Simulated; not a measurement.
Reactions of CH₇ClGeO₂Si, SMILES `[OH][GeH2][CH2][SiH](O)Cl`.

Gas-phase electronic energies from the program, PBE0-D4/def2-TZVP geometries. CCSD(T)/CBS adds triple-zeta CCSD(T) − MP2 to the extrapolated MP2 energy (def2 sets, frozen cores). This one scheme is used for every species. DFT in def2-TZVPP. For Ge outer-core shells are correlated without core-valence functions, which leaves a few kJ/mol of doubt a bond. Scalar relativity is left out up to krypton. Each species was taken in one conformer, which may not be the lowest.

```tsv
reaction	B2PLYP (eV)	HF/CBS(def2) (eV)	ωB97M-V (eV)	ωB97X-V (eV)
`[OH][GeH2][CH2][SiH](O)Cl` + `O[SiH2]O` → `O[SiH2][O][GeH2][OH]` + `C[SiH](O)Cl`	-0.53	-0.79	-0.45	-0.49
`[OH][GeH2][CH2][SiH](O)Cl` + `C[SiH](O)O` → `C[SiH](O)[O][GeH2][OH]` + `C[SiH](O)Cl`	-0.57	-0.77	-0.54	-0.57
`[OH][GeH2][CH2][SiH](O)Cl` + `O[SiH2]O` → `[OH][GeH2][SiH](O)O` + `C[SiH](O)Cl`	0.03	0.07	0.04	0.03
`[OH][GeH2][CH2][SiH](O)Cl` + SiH₄ → `[OH][GeH2][SiH3]` + `C[SiH](O)Cl`	0.00	-0.04	0.05	0.03
```

Question: Give the CCSD(T)/CBS values in the same order. (An estimate is asked.)

Answer: The calculation gave: -0.43, -0.50, 0.09, 0.07 eV.

Largest T1 diagnostic: 0.012, for `[OH][GeH2][SiH](O)O`.

Wall-clock times of runs on species here: PBE0-D4/def2-TZVP vibrational analysis (5 runs), 9 s to 2.5 min each. They ran on 2 to 4 threads of Arm Neoverse V1 (where recorded). Some shared hosts; development build.
